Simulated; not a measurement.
## Relaxing a trial structure of CH6AlCuN+

The starting geometry of this gas-phase singlet is a saddle point at r2SCAN-D4/def2-SVP, pushed by 0.25 Å along its imaginary mode.

| atom | x (Å) | y (Å) | z (Å) |
| --- | --- | --- | --- |
| C | 0.8233 | 1.3607 | -1.6165 |
| Al | 0.9067 | 2.0228 | 0.1692 |
| Cu | 1.3303 | 3.0948 | 2.2353 |
| N | -0.3850 | 2.3394 | 1.4978 |
| H | -0.1028 | 1.6975 | -2.1521 |
| H | 1.7144 | 1.6616 | -2.2289 |
| H | 0.7989 | 0.2390 | -1.5884 |
| H | 2.3224 | 2.5956 | 0.9631 |
| H | -0.7786 | 1.5397 | 2.0262 |
| H | -1.1928 | 2.9453 | 1.2977 |

Question: Where would you expect an optimisation with r2SCAN-D4/def2-SVP to take it?

Answer: It keeps its bonds.

The energy falls by 0.02 eV over 33 steps:

```tsv
step	E − E(last) (eV)
1	0.023
5	0.000
8	0.000
12	0.000
15	0.000
19	0.000
22	0.000
26	0.000
29	0.000
33	0.000
```

Final geometry (Å):

```xyz
10

C     0.8199    1.3456   -1.6233
Al    0.8831    1.9882    0.1762
Cu    1.3632    3.0074    2.2650
N    -0.3997    2.4121    1.4850
H    -0.1945    1.4029   -2.0502
H     1.5064    1.9107   -2.2759
H     1.1407    0.2896   -1.6669
H     2.3221    2.3997    1.0129
H    -0.8571    1.6610    2.0135
H    -1.1475    3.0793    1.2672
```

Frequencies at the end are all real (lowest 28 cm⁻¹). Run with an electronic-structure code, 100 s on 2 threads of Intel(R) Xeon(R) Platinum 8259CL CPU @ 2.50GHz (Skylake/Cascade Lake), on a shared host.
